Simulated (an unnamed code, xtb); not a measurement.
# Two isomers of C6H7P

Structure I: `CC1=CC=CC=P1`, a singlet. Structure II: `CC1=CC=PC=C1`, a singlet. Both are isolated molecules in the gas phase, relaxed with PBE-D3(BJ)/def2-SVP.

Question: Estimate which is lower in electronic energy at CCSD(T)/def2-SVP + ΔMP2/def2-TZVPP, and by roughly how much.

Answer: Too close to call at this level: CCSD(T)/def2-SVP + ΔMP2/def2-TZVPP gives E(II) − E(I) = −0.82 kcal/mol.

How the difference moves with the method:

| level | geometry | E(II) − E(I) (kcal/mol) | departure from the last row (kcal/mol) | job, with rough time for the two |
| --- | --- | --- | --- | --- |
| GFN2-xTB | GFN2-xTB | −1.06 | −0.24 | optimisation |
| HF/STO-3G | GFN2-xTB | −1.41 | −0.59 | single point, 0.86 s |
| r2SCAN-D4/def2-SVP | GFN2-xTB | −0.50 | +0.32 | single point, 5.2 s |
| PBE-D3(BJ)/def2-SVP | PBE-D3(BJ)/def2-SVP | −0.46 | +0.36 | optimisation, 27 s |
| HF/def2-SVP | PBE-D3(BJ)/def2-SVP | −0.74 | +0.08 | part of the CCSD(T) run |
| MP2/def2-SVP | PBE-D3(BJ)/def2-SVP | −0.55 | +0.28 | part of the CCSD(T) run |
| CCSD(T)/def2-SVP | PBE-D3(BJ)/def2-SVP | −0.69 | +0.13 | single point |
| CCSD(T)/def2-SVP + ΔMP2/def2-TZVPP | PBE-D3(BJ)/def2-SVP | −0.82 |  | single point, 2 min |

As drawn, both hold the same kinds of bond in the same numbers.

The largest departure from CCSD(T)/def2-SVP + ΔMP2/def2-TZVPP is that of HF/STO-3G, 0.59 kcal/mol. A small imaginary or near-zero mode remains, so no thermal terms are given. The last row adds to CCSD(T) the change of the MP2 difference between the two basis sets, here −0.13 kcal/mol.

The correlated steps freeze 11 core orbitals. Codes used: unnamed code, xtb 6.7.1; the last row on 2 threads of Intel(R) Xeon(R) Processor @ 2.70GHz on a shared host.
